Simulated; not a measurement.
Results of a calculation; reference values are marked as such.
All-electron atom: the polonium ion Po10+ in [Xe] 4f14 5d6. Level of theory: scalar-relativistic Kohn-Sham, LDA (Slater exchange, VWN5 correlation), spin-polarised, spherical densities, finite nucleus; open shells are filled with parallel spins first (spin-orbit coupling, left out, can overturn this in heavy ions); Fermi nuclear charge, rms radius 5.5628 fm (a radial shooting solver on a logarithmic mesh with Libxc functionals).

Unscreened Slater integrals over Kohn-Sham orbitals (eV). They are taken over the spin-up orbitals.

| integral | value |
|---|---|
| F0(5d,5d) | 23.355 |
| F2(5d,5d) | 12.527 |
| F4(5d,5d) | 8.5526 |
| F0(5d,5p) | 25.106 |
| F2(5d,5p) | 13.188 |
| G1(5d,5p) | 16.348 |
| G3(5d,5p) | 10.330 |
| F0(5d,5s) | 26.102 |
| G2(5d,5s) | 11.463 |
| F0(5p,5p) | 27.476 |
| F2(5p,5p) | 14.910 |
| F0(5p,5s) | 28.911 |
| G1(5p,5s) | 19.401 |
| F0(5s,5s) | 30.701 |

Derived for the open shells (J is the average intra-shell exchange parameter used in DFT+U). 5d: Racah B = F2/49 - 5 F4/441 = 0.1587 eV, C = 35 F4/441 = 0.6788 eV, C/B = 4.28, F4/F2 = 0.683, J = (F2 + F4)/14 = 1.506 eV.

The calculation behind this took 0.25 s on one thread (processor not recorded).
